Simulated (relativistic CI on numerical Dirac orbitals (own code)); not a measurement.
Method of calculation: Dirac-Coulomb-Breit CI, KLI orbitals optimised for each configuration, model QED, unscaled Slater integrals (own radial code, finite nucleus).

Configuration list (outside the closed core 1s2): 2s2 2p6, 2s2 2p5 3s, 2s2 2p5 3p, 2s2 2p5 3d, 2s 2p6 3s, 2s2 2p5 4s, 2s 2p6 3p, 2s2 2p5 4p, 2s2 2p4 3s2, 2s2 2p5 4d, 2s2 2p5 4f, 2s 2p6 3d, 2s2 2p4 3s 3p, 2s2 2p5 5s, 2s2 2p4 3s 3d, 2s2 2p5 5p, 2s2 2p4 3p2, 2s2 2p5 5d, 2s2 2p5 5f, 2s2 2p5 5g, 2s2 2p4 3p 3d, 2s2 2p4 3d2, 2s 2p5 3s2, 2s 2p6 4s, 2s 2p6 4p, 2s 2p5 3s 3p, 2s 2p6 4d, 2s 2p6 4f, 2s 2p5 3s 3d, 2s 2p5 3p2, 2s 2p5 3p 3d, 2s 2p6 5s, 2s 2p6 5p, 2s 2p6 5d, 2s 2p6 5f, 2s 2p6 5g. Levels of other configurations are missing.

At this charge energies of transitions that change n are usually good to better than 1 %, and those within a shell (Δn = 0) to a few per cent.

Outline of the computed level scheme of Rg CII. Lowest level of each configuration: 2s2 2p6 1S_0 at 0.0 eV; 2s2 2p5 3s 3P°_2 at 17973.8 eV; 2s2 2p5 3p 3D_2 at 18254.3 eV; 2s2 2p5 3d 3P°_0 at 21486.9 eV; 2s2 2p5 4s 3P°_2 at 27400.6 eV; 2s2 2p5 4p 3D_2 at 27512.3 eV; 2s2 2p5 4d 3P°_0 at 28823.1 eV; 2s2 2p5 4f 3G_4 at 29111.4 eV.

Some strong electric-dipole decays among the lowest 45 levels: 2s2 2p5 3d 1P°_1 → 2s2 2p6 1S_0 (1.5e+16 s⁻¹); 2s2 2p5 4d 1P°_1 → 2s2 2p6 1S_0 (5.1e+15 s⁻¹); 2s2 2p5 4f 3G_4 → 2s2 2p5 3d 3F°_3 (1.5e+15 s⁻¹); 2s2 2p5 4f 3G_5 → 2s2 2p5 3d 3F°_4 (1.5e+15 s⁻¹); 2s2 2p5 4f 3F_4 → 2s2 2p5 3d 3D°_3 (1.3e+15 s⁻¹); 2s2 2p5 3s 1P°_1 → 2s2 2p6 1S_0 (1.3e+15 s⁻¹); 2s2 2p5 4f 1F_3 → 2s2 2p5 3d 1D°_2 (1.2e+15 s⁻¹); 2s2 2p5 4f 3F_3 → 2s2 2p5 3d 3D°_2 (1.2e+15 s⁻¹).

LS names give the leading component of a level, which can be under half, so a name can repeat, a term be missing and a line seem to break the LS rules.

Time and hardware: the calculation behind this took 3.1 s on one thread (processor not recorded).
